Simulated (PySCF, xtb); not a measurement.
In(H)(F)2(OMe2) (C2H7F2InO), SMILES COC.[F][InH][F] (of its parts, which are bonded in the computed structure), neutral, multiplicity 1.

Harmonic wavenumbers (cm⁻¹) from GFN2-xTB (xtb) at its own minimum, in rising order: 45, 82, 97, 112, 127, 148, 177, 216, 296, 329, 341, 350, 387, 426, 928, 1062, 1100, 1120, 1149, 1213, 1394, 1404, 1443, 1454, 1455, 1467, 1737, 2923, 2934, 2939, 2941, 2994, 2999.

Question: What does PBE0-D3(BJ)/def2-SVP run with PySCF give at its own minimum? (Estimate from the structure and the level; the computed values follow.)

Answer: 31, 81, 137, 147, 164, 188, 202, 220, 295, 424, 433, 452, 586, 595, 954, 1126, 1159, 1193, 1213, 1280, 1445, 1454, 1466, 1469, 1483, 1488, 1884, 3044, 3050, 3143, 3156, 3181, 3204. Paired by order, the mean absolute difference is 78 cm⁻¹ and the zero-point energies are 54.0 and 57.7 kcal/mol.
